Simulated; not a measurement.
Vertical ionisation energy (eV) of eight silicon and germanium compounds: PBE beside CAM-B3LYP, computed with an electronic-structure code for isolated molecules in the bases named; differences from unrounded values. The eight are the first of their class met in an unordered collection, after screening for sound electronic states; none was chosen by its value. Functionals give these values as differences of separate SCF runs (ΔSCF), EOM-CCSD as a root; each molecule has one DFT geometry for both levels.

| molecule | basis | CAM-B3LYP | PBE | difference |
|---|---|---|---|---|
| C4H7FSi, SMILES C=C=C([SiH2]C)F | def2-SVPD | 9.56 | 9.18 | -0.38 |
| C₃H₉FSi₂, SMILES F/C=C(/[SiH3])C[SiH3] | def2-SVPD | 9.25 | [?] | [?] |
| C2H9FSi2, SMILES C[Si@@H](F)C[SiH3] | def2-SVPD | 10.74 | [?] | [?] |
| C₂H₈FNSi, SMILES [SiH2]([C@@H](C)N)F | def2-TZVPD | 9.50 | [?] | [?] |
| C3H10ClNSi, SMILES Cl[SiH2][C@H](C)NC | def2-SVPD | 8.72 | 8.33 | -0.40 |
| CH8FNOSi2, SMILES C[Si@@H](O)[Si@H](N)F | def2-SVPD | 9.79 | 9.12 | -0.68 |
| CH9FOSi3, SMILES C[SiH2]O[Si@H](F)[SiH3] | def2-SVPD | 10.11 | 9.38 | -0.73 |
| GeH₆O₂Si, SMILES [OH][GeH2][O][SiH3] | def2-SVPD | 10.88 | 10.02 | -0.86 |

**Question.** What belongs in the gaps? (The exact figures need the calculation; the answer reports its results.)

**Answer.** 
- C2H9FSi2, SMILES C[Si@@H](F)C[SiH3], PBE: 10.11
- C2H9FSi2, SMILES C[Si@@H](F)C[SiH3], difference: -0.62
- C₃H₉FSi₂, SMILES F/C=C(/[SiH3])C[SiH3], PBE: 8.93
- C₃H₉FSi₂, SMILES F/C=C(/[SiH3])C[SiH3], difference: -0.32
- C₂H₈FNSi, SMILES [SiH2]([C@@H](C)N)F, PBE: 9.09
- C₂H₈FNSi, SMILES [SiH2]([C@@H](C)N)F, difference: -0.41

PBE lies below CAM-B3LYP in 8 and above it in 0 of the eight; the mean signed difference is -0.55 and the largest -0.86 eV.
